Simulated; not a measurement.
# Molecular dynamics of CH$_{2}$BF$_{2}$N

Input:

```yaml
crystal:
  periodic: [false, false, false]
  atoms:
    - { symbol: F, position_ang: [-2.249184, 0.251767, 0.390938] }
    - { symbol: B, position_ang: [-0.925768, 0.153153, 0.170405] }
    - { symbol: "N", position_ang: [0.308706, 0.428215, 0.684757] }
    - { symbol: C, position_ang: [0.336558, -0.266831, -0.610605] }
    - { symbol: F, position_ang: [0.781305, -1.615016, -0.570547] }
    - { symbol: H, position_ang: [0.994141, 0.757075, 1.342082] }
    - { symbol: H, position_ang: [0.815243, 0.223638, -1.45273] }
basis:
  gaussian: { orbitals: "6-31G" }
hamiltonian:
  xc: pbe0
  dispersion: d4
md:
  timestep: 0.5
  n_steps: 300
  ensemble: nvt_langevin
  temperature: 500.0
  initial_velocities: maxwell_boltzmann
  seed: 837376
  friction: 0.02
  masses: [{ species: H, mass: 10.0 }]
scf:
  lower_state_search: "off"
```

Launched with:

```bash
$ dft run input.yaml --threads 1 --pin off --max-ram 2048MiB --backend cpu --events-out ev --progress --plain --runs-dir out
```

It starts from a relaxed structure.

Output, in part (one step line in 6, the closing report, with atoms numbered from 0):

```
md step     0: t =     0.00 fs  T =   428.6 K  F+E_penalty+E_count = -8658.92835856 eV  E_kin = 0.387780 eV  (13 SCF iters)
md step     6: t =     3.00 fs  T =   447.1 K  F+E_penalty+E_count = -8658.88762772 eV  E_kin = 0.404517 eV  (19 SCF iters)
md step    12: t =     6.00 fs  T =   431.6 K  F+E_penalty+E_count = -8658.82259961 eV  E_kin = 0.390559 eV  (19 SCF iters)
md step    18: t =     9.00 fs  T =   445.3 K  F+E_penalty+E_count = -8658.77260345 eV  E_kin = 0.402910 eV  (19 SCF iters)
md step    24: t =    12.00 fs  T =   415.1 K  F+E_penalty+E_count = -8658.65340463 eV  E_kin = 0.375595 eV  (20 SCF iters)
md step    30: t =    15.00 fs  T =   253.9 K  F+E_penalty+E_count = -8658.50202450 eV  E_kin = 0.229714 eV  (13 SCF iters)
md step    36: t =    18.00 fs  T =   232.8 K  F+E_penalty+E_count = -8658.44917490 eV  E_kin = 0.210644 eV  (20 SCF iters)
md step    42: t =    21.00 fs  T =   289.3 K  F+E_penalty+E_count = -8658.47703887 eV  E_kin = 0.261797 eV  (20 SCF iters)
md step    48: t =    24.00 fs  T =   373.7 K  F+E_penalty+E_count = -8658.48281443 eV  E_kin = 0.338094 eV  (20 SCF iters)
md step    54: t =    27.00 fs  T =   314.6 K  F+E_penalty+E_count = -8658.41299259 eV  E_kin = 0.284615 eV  (20 SCF iters)
md step    60: t =    30.00 fs  T =   430.1 K  F+E_penalty+E_count = -8658.43319142 eV  E_kin = 0.389126 eV  (20 SCF iters)
md step    66: t =    33.00 fs  T =   523.6 K  F+E_penalty+E_count = -8658.54455718 eV  E_kin = 0.473784 eV  (20 SCF iters)
md step    72: t =    36.00 fs  T =   571.2 K  F+E_penalty+E_count = -8658.56958673 eV  E_kin = 0.516832 eV  (19 SCF iters)
md step    78: t =    39.00 fs  T =   463.4 K  F+E_penalty+E_count = -8658.54865249 eV  E_kin = 0.419294 eV  (18 SCF iters)
md step    84: t =    42.00 fs  T =   529.6 K  F+E_penalty+E_count = -8658.51730998 eV  E_kin = 0.479210 eV  (20 SCF iters)
md step    90: t =    45.00 fs  T =   742.2 K  F+E_penalty+E_count = -8658.46681056 eV  E_kin = 0.671557 eV  (20 SCF iters)
md step    96: t =    48.00 fs  T =   676.0 K  F+E_penalty+E_count = -8658.52776188 eV  E_kin = 0.611628 eV  (19 SCF iters)
md step   102: t =    51.00 fs  T =   583.5 K  F+E_penalty+E_count = -8658.59889405 eV  E_kin = 0.527971 eV  (19 SCF iters)
md step   108: t =    54.00 fs  T =   628.7 K  F+E_penalty+E_count = -8658.61831027 eV  E_kin = 0.568888 eV  (20 SCF iters)
md step   114: t =    57.00 fs  T =   729.2 K  F+E_penalty+E_count = -8658.63441092 eV  E_kin = 0.659809 eV  (20 SCF iters)
md step   120: t =    60.00 fs  T =   719.0 K  F+E_penalty+E_count = -8658.62846465 eV  E_kin = 0.650557 eV  (20 SCF iters)
md step   126: t =    63.00 fs  T =   583.5 K  F+E_penalty+E_count = -8658.52793587 eV  E_kin = 0.527973 eV  (19 SCF iters)
md step   132: t =    66.00 fs  T =   413.6 K  F+E_penalty+E_count = -8658.39357502 eV  E_kin = 0.374269 eV  (20 SCF iters)
md step   138: t =    69.00 fs  T =   439.4 K  F+E_penalty+E_count = -8658.35065790 eV  E_kin = 0.397603 eV  (20 SCF iters)
md step   144: t =    72.00 fs  T =   488.8 K  F+E_penalty+E_count = -8658.40637584 eV  E_kin = 0.442246 eV  (20 SCF iters)
md step   150: t =    75.00 fs  T =   337.4 K  F+E_penalty+E_count = -8658.37706950 eV  E_kin = 0.305254 eV  (20 SCF iters)
md step   156: t =    78.00 fs  T =   402.2 K  F+E_penalty+E_count = -8658.38349830 eV  E_kin = 0.363879 eV  (21 SCF iters)
md step   162: t =    81.00 fs  T =   427.3 K  F+E_penalty+E_count = -8658.46280000 eV  E_kin = 0.386611 eV  (20 SCF iters)
md step   168: t =    84.00 fs  T =   537.1 K  F+E_penalty+E_count = -8658.53418475 eV  E_kin = 0.485955 eV  (20 SCF iters)
md step   174: t =    87.00 fs  T =   629.4 K  F+E_penalty+E_count = -8658.62100858 eV  E_kin = 0.569470 eV  (18 SCF iters)
md step   180: t =    90.00 fs  T =   604.5 K  F+E_penalty+E_count = -8658.71116988 eV  E_kin = 0.546972 eV  (20 SCF iters)
md step   186: t =    93.00 fs  T =   603.1 K  F+E_penalty+E_count = -8658.74895305 eV  E_kin = 0.545668 eV  (20 SCF iters)
md step   192: t =    96.00 fs  T =   441.3 K  F+E_penalty+E_count = -8658.57137794 eV  E_kin = 0.399299 eV  (20 SCF iters)
md step   198: t =    99.00 fs  T =   323.2 K  F+E_penalty+E_count = -8658.42374412 eV  E_kin = 0.292472 eV  (20 SCF iters)
md step   204: t =   102.00 fs  T =   323.0 K  F+E_penalty+E_count = -8658.51587409 eV  E_kin = 0.292256 eV  (20 SCF iters)
md step   210: t =   105.00 fs  T =   540.0 K  F+E_penalty+E_count = -8658.67604886 eV  E_kin = 0.488628 eV  (20 SCF iters)
md step   216: t =   108.00 fs  T =   508.2 K  F+E_penalty+E_count = -8658.76179655 eV  E_kin = 0.459831 eV  (20 SCF iters)
md step   222: t =   111.00 fs  T =   375.7 K  F+E_penalty+E_count = -8658.74577551 eV  E_kin = 0.339960 eV  (20 SCF iters)
md step   228: t =   114.00 fs  T =   419.1 K  F+E_penalty+E_count = -8658.74157333 eV  E_kin = 0.379225 eV  (19 SCF iters)
md step   234: t =   117.00 fs  T =   421.2 K  F+E_penalty+E_count = -8658.76598773 eV  E_kin = 0.381098 eV  (20 SCF iters)
md step   240: t =   120.00 fs  T =   389.5 K  F+E_penalty+E_count = -8658.75347043 eV  E_kin = 0.352459 eV  (19 SCF iters)
md step   246: t =   123.00 fs  T =   450.3 K  F+E_penalty+E_count = -8658.72339007 eV  E_kin = 0.407466 eV  (20 SCF iters)
md step   252: t =   126.00 fs  T =   366.2 K  F+E_penalty+E_count = -8658.65683703 eV  E_kin = 0.331322 eV  (20 SCF iters)
md step   258: t =   129.00 fs  T =   342.0 K  F+E_penalty+E_count = -8658.59229372 eV  E_kin = 0.309441 eV  (20 SCF iters)
md step   264: t =   132.00 fs  T =   194.9 K  F+E_penalty+E_count = -8658.52946277 eV  E_kin = 0.176357 eV  (21 SCF iters)
md step   270: t =   135.00 fs  T =   340.2 K  F+E_penalty+E_count = -8658.51760030 eV  E_kin = 0.307849 eV  (20 SCF iters)
md step   276: t =   138.00 fs  T =   398.4 K  F+E_penalty+E_count = -8658.57033474 eV  E_kin = 0.360472 eV  (20 SCF iters)
md step   282: t =   141.00 fs  T =   513.2 K  F+E_penalty+E_count = -8658.66271842 eV  E_kin = 0.464309 eV  (19 SCF iters)
md step   288: t =   144.00 fs  T =   532.9 K  F+E_penalty+E_count = -8658.66152947 eV  E_kin = 0.482169 eV  (19 SCF iters)
md step   294: t =   147.00 fs  T =   485.1 K  F+E_penalty+E_count = -8658.56201913 eV  E_kin = 0.438891 eV  (19 SCF iters)
md step   300: t =   150.00 fs  T =   457.1 K  F+E_penalty+E_count = -8658.56091078 eV  E_kin = 0.413586 eV  (18 SCF iters)
Total energy: -8658.56092434 eV, -318.1962449860 hartree
Atom 0 at    -1.945109     0.334449    -0.187552 Å, force    -1.430152     0.303265     0.062237 eV/Å
Atom 1 at    -0.673038     0.068008     0.021114 Å, force    -2.101813     0.242681    -0.953716 eV/Å
Atom 2 at     0.357095     0.190177     0.838371 Å, force     0.325110    -1.041391    -0.738678 eV/Å
Atom 3 at     0.622113    -0.432103    -0.468574 Å, force     1.856996     0.454318    -1.463576 eV/Å
Atom 4 at     0.977798    -1.771224    -0.575203 Å, force    -0.118201    -1.328427     0.606158 eV/Å
Atom 5 at     0.978797     0.353460     1.535967 Å, force     1.604268     0.826495     2.664808 eV/Å
Atom 6 at     1.360282     0.060703    -1.087323 Å, force    -0.136208     0.543060    -0.177232 eV/Å
Dipole moment:     0.320927     0.364514     0.276539 e Å
```

The run went to its last step. The mean temperature of the second half is 12 % below the set value. A run of 0.15 ps of so small a system gives no equilibrium averages. Limits of this set-up: no polarisation functions.

The same pairs are bonded in the first frame and the last. Pairs count as bonded within 1.25 times the sum of covalent radii (0.12 Å more for H–H).

Last frame:

```xyz
7
Properties=species:S:1:pos:R:3
F -1.945 0.334 -0.188
B -0.673 0.068 0.021
N 0.357 0.190 0.838
C 0.622 -0.432 -0.469
F 0.978 -1.771 -0.575
H 0.979 0.353 1.536
H 1.360 0.061 -1.087
```

Run time: 6.5 min on 1 thread of Arm Neoverse V1, with other jobs on the host, peak memory 0.09 GiB.
